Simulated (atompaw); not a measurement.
Cu PAW (atompaw): all-electron and pseudo phase curves

* Element: copper
* Generator: atompaw 4.2.0.5
* Type: PAW
* Functional: PBEsol
* Relativity: scalar-relativistic
* Frozen core: [Ar]
* Valence charge: 11
* Reference configuration: 3d10 4s0.75 4p0 (charge +0.25)
* Partial waves: 4s (bound): rc 3.00 bohr; 4s channel at 1.55 Ry: rc 2.80 bohr; 4p (bound, empty): rc 3.00 bohr; 4p channel at 0.3 Ry: rc 3.00 bohr; 3d (bound): rc 1.20 bohr; 3d channel at 4.75 Ry: rc 1.20 bohr
* Local potential: bessel scheme, radius 2.35 bohr
* Core correction: smooth core density matched at 2.55 bohr
* Augmentation charge: gaussian compensation charge, radius 2.50 bohr; PAW radius 3.00 bohr; waves and projectors: custom rrkj gramschmidtortho

The phase is arctan(r·u′/u) with u = r·R(r), unwrapped; energies in Ry, scanned from -3 to 5 Ry. A pole is an energy at which the radial function vanishes at the test radius. The pseudo phase is shifted by a multiple of π to meet the all-electron one at the reference energy, and phase errors are pseudo minus all-electron; the curves can meet again beyond the range given. Levels narrower than the energy grid can be missing from the lists of poles.

```
channel  radius (bohr)  reference energy (Ry)  poles, all-electron  poles, pseudo  unbroken range about the reference energy with phases within 0.05 rad  phase error 1 Ry above the reference energy (rad)
      s           3.02                  -0.46                 0.37     0.37, 4.83                                                              below 2.6                                             -0.000
      p           3.02                  -0.14                 1.22           1.21                                                              below 2.9                                             -0.000
      d           3.02                  -0.52          -0.47, 2.80    -0.47, 2.82                                                        the whole range                                             +0.010
```

Phases in the s channel:

| E (Ry) | all-electron | pseudo |
| --- | --- | --- |
| -3.00 | 1.352 | 1.351 |
| -2.76 | 1.339 | 1.339 |
| -2.52 | 1.323 | 1.323 |
| -2.28 | 1.304 | 1.303 |
| -2.04 | 1.279 | 1.278 |
| -1.80 | 1.246 | 1.245 |
| -1.56 | 1.198 | 1.198 |
| -1.32 | 1.124 | 1.123 |
| -1.08 | 0.989 | 0.988 |
| -0.84 | 0.678 | 0.677 |
| -0.60 | -0.155 | -0.155 |
| -0.36 | -1.014 | -1.014 |
| -0.12 | -1.340 | -1.340 |
| 0.12 | -1.484 | -1.485 |
| 0.36 | -1.569 | -1.569 |
| 0.60 | -1.629 | -1.629 |
| 0.84 | -1.679 | -1.679 |
| 1.08 | -1.726 | -1.726 |
| 1.32 | -1.776 | -1.776 |
| 1.56 | -1.836 | -1.836 |
| 1.80 | -1.916 | -1.916 |
| 2.04 | -2.038 | -2.040 |
| 2.28 | -2.254 | -2.263 |
| 2.52 | -2.692 | -2.730 |
| 2.76 | -3.417 | -3.497 |
| 3.00 | -3.973 | -4.040 |
| 3.24 | -4.246 | -4.297 |
| 3.48 | -4.390 | -4.433 |
| 3.72 | -4.476 | -4.517 |
| 3.96 | -4.534 | -4.575 |
| 4.20 | -4.576 | -4.620 |
| 4.44 | -4.609 | -4.657 |
| 4.68 | -4.635 | -4.691 |
| 4.92 | -4.656 | -4.725 |

The atompaw run behind this took 6.2 s (wall time) on one thread (processor not recorded).
